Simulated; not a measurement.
Geometry optimisation, RKS r2SCAN-D4/STO-3G.

Input:

```yaml
crystal:
  periodic: [false, false, false]
  atoms:
    - { symbol: O, position_ang: [-0.9962, -0.1147, 2.2347] }
    - { symbol: B, position_ang: [-0.8995, -0.0434, 0.77] }
    - { symbol: Si, position_ang: [-1.2443, -1.6461, -0.2837] }
    - { symbol: S, position_ang: [-0.3218, 1.5659, -0.0964] }
    - { symbol: P, position_ang: [1.7073, 1.0866, 0.0607] }
    - { symbol: S, position_ang: [2.309, 2.7267, -1.2162] }
    - { symbol: H, position_ang: [-1.9661, 0.1702, 2.3858] }
    - { symbol: H, position_ang: [-0.35858, -2.6621, 0.09263] }
    - { symbol: H, position_ang: [-2.6079, -2.01601, -0.09358] }
    - { symbol: H, position_ang: [-1.01621, -1.28052, -1.72474] }
    - { symbol: H, position_ang: [1.6778, 0.1117, -0.9712] }
    - { symbol: H, position_ang: [3.6337, 2.2061, -1.3144] }
basis:
  gaussian: { orbitals: STO-3G }
hamiltonian:
  xc: r2scan
  dispersion: d4
relax:
  f_tol: 0.015
  max_steps: 40
```

Command:

```bash
$ dft run input.yaml --threads 1 --pin off --max-ram 2048MiB --backend cpu --events-out ev --progress --plain --runs-dir out
```

Where does it end, and by what steps?

It did not converge within its limit. Limits of this set-up: minimal basis. After 39 steps the energy has fallen by 2.482 eV; H11 moved furthest, 2.21 Å.

```csv
step,energy less start (eV),largest force component (eV/Å),accepted
0,0.0000,2.700,yes
2,-0.6846,2.573,yes
4,-1.4940,1.587,yes
6,-1.9350,0.703,yes
8,-2.1753,0.687,yes
10,-2.3133,0.468,yes
12,-2.3790,0.492,yes
14,-2.3933,0.089,yes
16,-2.3955,0.090,yes
18,-2.3956,0.253,no
20,-2.3987,0.087,yes
22,-2.4006,0.136,yes
24,-2.4062,0.234,yes
26,-2.4215,0.084,yes
28,-2.4324,0.238,yes
30,-2.4399,0.099,yes
32,-2.4505,0.109,yes
34,-2.4602,0.198,yes
36,-2.4724,0.266,yes
38,-2.4790,0.104,yes
39,-2.4825,0.161,yes
```

```xyz
12
Properties=species:S:1:pos:R:3
O -1.902 0.017 1.897
B -0.979 -0.002 0.874
Si -0.843 -1.734 -0.069
S -0.071 1.481 0.500
P 1.189 0.797 -1.157
S 2.763 2.245 -1.032
H -1.918 0.946 2.323
H 0.425 -2.391 0.168
H -1.881 -2.653 0.347
H -0.968 -1.579 -1.503
H 0.493 1.574 -2.130
H 3.610 1.404 -0.376
```

Time of the run: 3.7 min on 1 thread of Arm Neoverse V2 (shared host), peak memory 0.21 GiB.
